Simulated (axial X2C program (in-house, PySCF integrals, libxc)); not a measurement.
# Ω levels of BrHsBr from open-shell CI on d6 s0 p(π)0

Calculated with an in-house all-electron X2C program for linear molecules (integrals from PySCF): two-component X2C with atomic mean-field Coulomb and Gaunt terms, basis Br dyall-v3z, Hs dyall-v3z (cores contracted in-house). Orbitals come from Hartree–Fock averaged over the configuration Hs d6 s0 p(π)0; CI then distributes these electrons over the d, s, p(π) shells of Hs.

Br–Hs–Br held linear, both bonds 2.473 Å (near the minimum of the configuration average).

Active spinors (ω > 0):

```json
{"shell": "d", "ω": "1/2", "ε (eV)": "-7.81", "character": "59% Hs d, 35% Hs s"}
{"shell": "d", "ω": "3/2", "ε (eV)": "-7.61", "character": "98% Hs d"}
{"shell": "d", "ω": "1/2", "ε (eV)": "-6.11", "character": "79% Hs d, 10% Br p, 7% Hs s"}
{"shell": "d", "ω": "5/2", "ε (eV)": "-6.03", "character": "100% Hs d"}
{"shell": "d", "ω": "3/2", "ε (eV)": "-5.44", "character": "87% Hs d, 8% Br p"}
{"shell": "s", "ω": "1/2", "ε (eV)": "2.48", "character": "64% Hs s, 16% Hs d, 14% Br p"}
{"shell": "p(π)", "ω": "1/2", "ε (eV)": "0.87", "character": "88% Hs p, 5% Hs f"}
{"shell": "p(π)", "ω": "3/2", "ε (eV)": "1.19", "character": "93% Hs p, 3% Hs f"}
```

Lowest levels of this model:

| Ω | energy (cm⁻¹) | g∥ | configuration |
| --- | --- | --- | --- |
| 0 | 0 | 0.00 | 100% d6 |
| 1 | 2378 | 3.73 | 100% d6 |
| 2 | 3719 | 6.90 | 100% d6 |
| 3 | 6042 | 7.83 | 100% d6 |
| 4 | 9228 | 11.35 | 100% d6 |
| 0 | 10028 | 0.00 | 100% d6 |
| 2 | 10180 | 5.15 | 100% d6 |
| 1 | 10831 | 2.67 | 100% d6 |
| 2 | 13239 | 5.04 | 100% d6 |
| 1 | 14378 | 2.67 | 100% d6 |
| 3 | 14553 | 6.82 | 100% d6 |
| 2 | 15563 | 4.68 | 100% d6 |
| 3 | 16039 | 8.36 | 100% d6 |
| 0 | 16109 | 0.00 | 100% d6 |
| 0 | 16820 | 0.00 | 100% d6 |
| 0 | 17247 | 0.00 | 100% d6 |
| 1 | 17632 | 2.67 | 100% d6 |
| 4 | 17880 | 9.38 | 100% d6 |
| 4 | 19182 | 8.74 | 100% d6 |
| 0 | 19533 | 0.00 | 100% d6 |
| 5 | 20523 | 11.83 | 100% d6 |
| 3 | 21094 | 4.98 | 100% d6 |
| 0 | 22396 | 0.00 | 100% d6 |
| 0 | 23253 | 0.00 | 100% d6 |
| 5 | 25113 | 11.85 | 100% d6 |
| 6 | 25287 | 12.41 | 100% d6 |

g∥ is the magnitude of 2⟨Lz + ge Sz⟩ for the +Ω component.

This point took 8.2 s on 1 thread of Arm Neoverse V1 (shared host).

Dynamic correlation is missing, so gaps between terms are too wide and other configurations may lie lower; the lowest level listed is that of this model, not necessarily the ground state. For d shells the ligand-field splittings (σ, π, δ) and their order can be off by a thousand cm⁻¹ or more. At most 4 roots were kept for each Ω > 0 (twice that for Ω = 0) within 3.2 eV of the lowest, so higher up levels can be missing between those listed; levels with Ω > 0 are doubly degenerate and listed once, Ω = 0 levels singly. Some active spinors are only partly of the character that their shell is named for, so the shell names and counts are nominal. States that fill the shells left empty in the average are placed too high. The molecule was held linear; bending was not examined.
